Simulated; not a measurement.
Basis sets compared for Cu(py)(NCS) (C₆H₅CuN₂S). The state is a singlet with charge 0. Geometry r2SCAN-D4/def2-SVP. The program on 4 threads of Arm Neoverse V1 on a shared host; times are rough, and most runs start from earlier orbitals.

```xyz
15

Cu   -0.156    0.003    1.914
N    -0.007    0.001    0.055
C     1.159    0.330   -0.547
C     1.308    0.339   -1.930
C     0.218   -0.005   -2.735
C    -0.987   -0.346   -2.115
C    -1.062   -0.332   -0.726
H     1.988    0.593    0.115
H     2.272    0.613   -2.365
H     0.307   -0.007   -3.824
H    -1.868   -0.622   -2.697
H    -1.987   -0.592   -0.204
N    -0.296    0.006    3.693
C    -0.385    0.008    4.884
S    -0.504    0.011    6.481
```

The restricted singlet is unstable towards broken spin symmetry in Hartree–Fock (as tested in another run); at PBE-D4/def2-TZVP, PBE-D4/def2-TZVPD, PBE0-D4/def2-SVP, PBE0-D4/def2-TZVP and others this wasn't settled.

Binding counts from free atoms (Cu doublet, N quartet, C triplet, H doublet, S triplet) in the same basis, without a counterpoise term.

| level | functions | energy (Eh) | HOMO (eV) | LUMO (eV) | binding per atom (eV) | wall time |
| --- | --- | --- | --- | --- | --- | --- |
| PBE-D4/def2-SVP | 186 | -2378.5074 | -4.35 | -3.21 | 5.08 | 3.9 s |
| PBE-D4/def2-TZVP (with forces) | 360 | -2379.2660 | -4.63 | -3.35 | 4.98 | 12 s |
| PBE0-D4/def2-SVP | 186 | -2378.5492 | -5.31 | -2.53 | 4.90 | 6.5 s |
| PBE0-D4/def2-TZVP | 360 | -2379.2946 | -5.57 | -2.60 | 4.81 | 21 s |

(1) Estimate the rows for PBE-D4/def2-TZVPD, PBE0-D4/def2-TZVPD.

## Answers

(1) 
```json
{"level": "PBE-D4/def2-TZVPD", "functions": "435", "energy (Eh)": "-2379.2695", "HOMO (eV)": "-4.71", "LUMO (eV)": "-3.38", "binding per atom (eV)": "4.98", "wall time": "17 s"}
{"level": "PBE0-D4/def2-TZVPD", "functions": "435", "energy (Eh)": "-2379.2975", "HOMO (eV)": "-5.64", "LUMO (eV)": "-2.63", "binding per atom (eV)": "4.81", "wall time": "29 s"}
```
